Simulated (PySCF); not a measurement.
Calculated NMR parameters of OCc1ccco1

| Quantity | Value |
| --- | --- |
| Formula | C5H6O2 |
| SMILES | OCc1ccco1 |
| InChI | InChI=1S/C5H6O2/c6-4-5-2-1-3-7-5/h1-3,6H,4H2 |
| Point group of the computed structure | C1 |
| Degrees of unsaturation | 3 |
| Carbon signals | 5 |
| Proton signals | 5 |

Numbering as in the mapped SMILES `[OH:1][CH2:2][c:3]1[cH:4][cH:5][cH:6][o:7]1` (H(Xn): hydrogen on atom n).

[PySCF: B3LYP/pcJ-1 coupling constants (without the spin–dipole term); geometry from PBE0-D3(BJ)/def2-SVP; GIAO PBE0/pcSseg-1 shieldings; relativity neglected; single conformer; fast rotation and ring inversion assumed for equivalent nuclei; in vacuum]

Scale: $^{1}$H (σ = 31.27 ppm), $^{13}$C (σ = 184.41 ppm) against TMS; H2O for $^{17}$O (σ = 334.56 ppm) (reference shieldings calculated alike).

| carbon | δC, type | δH (multiplicity, J in Hz) | HMBC from (abs. J ≥ 3 Hz) | span of the C tensor (ppm) |
| --- | --- | --- | --- | --- |
| C2 | 60.1, CH2 | 4.55 (s) | – | 55 |
| C3 | 159.2, C | – | H(C6), H(C5), H(C4) | 152 |
| C4 | 111.7, CH | 6.31 (d, 3.6) | H(C6), H(C5), H(C2) | 161 |
| C5 | 116.2, CH | 6.47 (dd, 3.6, 2.3) | H(C6), H(C4) | 177 |
| C6 | 145.9, CH | 7.37 (d, 2.3) | H(C5), H(C4) | 149 |

Other nuclei:
```csv
atoms,nucleus,environment,δ (ppm),σ (ppm)
H(O1),$^{1}$H,hydrogen on an alcohol oxygen,0.55,30.72
O7,$^{17}$O,aromatic ring oxygen,300.1,34.5
O1,$^{17}$O,alcohol oxygen,35.0,299.5
```

Selected couplings (Hz, signed; the shortest-range and largest first, 30 at most; isotopes $^{13}$C, $^{1}$H): $^{1}J$(C6,H(C6)) 211.9, $^{1}J$(C5,H(C5)) 184.3, $^{1}J$(C4,H(C4)) 183.7, $^{1}J$(C2,H(C2)) 147.2, $^{1}J$(C3,C4) 76.8, $^{1}J$(C5,C6) 75.5, $^{1}J$(C2,C3) 60.3, $^{1}J$(C4,C5) 56.4, $^{2}J$(C2,C4) 7.6, $^{2}J$(C3,C6) 3.0, $^{2}J$(C3,C5) 2.0, $^{2}J$(C4,C6) 1.6, $^{3}J$(H(C4),H(C5)) 3.6, $^{3}J$(C2,C5) 2.8, $^{3}J$(C2,C6) 2.5, $^{3}J$(H(C5),H(C6)) 2.3.

Carbon types of the structure: 1 × C, 3 × CH, 1 × CH2, leaving 1 H on heteroatoms. δC 159.2: substituted aromatic carbon next to the ring oxygen. δC 145.9: aromatic CH next to the ring oxygen. δC 116.2, 111.7: aromatic CH. δC 60.1: sp3 CH2 bonded to O, on an aromatic ring; pulled downfield by the heteroatom. δH 7.37: hydrogen on an aromatic CH next to the ring oxygen; the ring current deshields protons in the ring plane. The protons at 6.31 and 6.47 share a coupling of 3.6 Hz (vicinal, an ortho-type coupling).

Exchangeable OH/NH protons stand at their gas-phase positions; hydrogen bonding in a real sample shifts them, mostly to higher δ. Splittings below 1 Hz are ignored in the labels, and close J values are merged. Unscaled 3J(H,H) at this level run about 9 % above measured values. Shifts are as computed. Against solution values, carbons near 30 ppm lie about +2 ppm off and those near 130 ppm about +4 ppm. Of 246 compounds with measured shifts, 49 miss one by over three times the rms of a fit or turn the order of signals round; such compounds aren't used in these exercises. Couplings to exchangeable protons are dropped. Unscaled 17O shifts of doubly bonded oxygen tend to come out too high, by tens of ppm or more. Experimental scales use liquid or dissolved standards, which lie at an offset from isolated H2O (liquid H2O: subtract about 36 ppm).

Wall times with 13 atoms in the input: PBE0/pcSseg-1 NMR shielding, 11 s; B3LYP/pcJ-1 indirect spin-spin coupling, 22 s. They ran on one thread (processor not recorded). The times give a sense of scale, and aren't a controlled comparison.
